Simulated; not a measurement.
# C3HFSe: structure from calculated spectroscopic constants

These gas-phase data were calculated for one isomer of C3HFSe at B3LYP/6-31G* (harmonic, unscaled wavenumbers; equilibrium rotational constants with average atomic masses):

- rotational constants: 44.45, 0.8993, 0.8815 GHz
- all wavenumbers above 1500 cm⁻¹: 3195, 2129, 1514

Candidates:

(1) `FC=C=C=[Se]`, a singlet
(2) `C#CC(F)=[Se]`, a singlet
(3) `FC1=CC1=[Se]`, a singlet

**Question.** Which structure fits?

**Answer.** Candidate (1). No mode falls between 3300 and 3560 cm⁻¹, where the ≡C–H stretch of (2) would stand. The band at 2129 cm⁻¹ lies where the C=C=X stretch is expected; (3) has no mode between 1950 and 2350 cm⁻¹.

The same quantities for all candidates:

|  | rotational constants (GHz) | wavenumbers above 1500 cm⁻¹ | E above the lowest, B3LYP/6-31G* (kcal/mol) |
| --- | --- | --- | --- |
| (1) | 44.45, 0.8993, 0.8815 | 3195, 2129, 1514 | 0.0 |
| (2) | 6.374, 2.008, 1.527 | 3489, 2202 | 5.9 |
| (3) | 12.01, 1.444, 1.289 | 3296, 1841 | 13.4 |

Harmonic stretches to hydrogen usually lie a few per cent above observed fundamentals. Programs: an electronic-structure code.

Cost: 6 timed runs behind this (inputs of 6 atoms) needed 25 s to 1.9 min of wall time each (median 69 s), on one thread of Arm Neoverse V1. Launch command: `dft run input.yaml --threads 1 --pin off --max-ram 2610MiB --events-out events.jsonl --progress --plain --runs-dir runs`. The hosts were shared, and the program was a development build.
